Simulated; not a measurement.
Reaction (formal exchange of groups at a C–C bond): `C=CC#C[SeH]` + `CCCl` → `C=CC(C)Cl` + `C#C[SeH]`

Calculated with an electronic-structure code (gas phase, PBE0-D4/def2-TZVP geometries, no zero-point term in ΔE). CCSD(T)/CBS is the MP2 limit (def2-TZVPP, def2-QZVPP) plus CCSD(T) − MP2 in def2-TZVPP, frozen cores. For Se outer-core shells are correlated without core-valence functions, which leaves a few kJ/mol of doubt a bond. Scalar relativity is left out up to krypton. Each species was taken in one conformer, which may not be the lowest.

```csv
species,MP2/CBS(def2) energy (Eh)
`C=CC#C[SeH]`,-2555.15456
`CCCl`,-538.83258
`C=CC(C)Cl`,-616.09406
`C#C[SeH]`,-2477.88504
```

(1) Work out ΔE.

Largest T1 diagnostic among the species: 0.011.

Answers

(1) ΔE = (-616.09406) + (-2477.88504) − (-2555.15456) − (-538.83258) = 0.00804 Eh = +21.1 kJ/mol. CCSD(T)/CBS gives +18.9 kJ/mol.

The D4 term adds −5.5 kJ/mol with B3LYP and −2.9 kJ/mol with PBE0; it sums over pairs of atoms, weighted by their polarisabilities, and B3LYP, whose exchange is more repulsive, gets the larger term. From PBE to PBE0 (25 % exact exchange), in def2-TZVPP and without D4, ΔE moves by −4.2 kJ/mol.

B3LYP here is the variant with VWN-RPA as its local correlation; programs differ in this.

Wall times of runs on species here (5 to 12 atoms): PBE0-D4/def2-TZVPP single point (4 runs), 1.5 to 3.2 s each; CCSD(T)/def2-TZVPP single point (4 runs), 15 s to 3.1 min each. They ran on 2 to 4 threads of various AMD EPYC and Arm Neoverse processors. The hosts were shared, and the program was a development build.
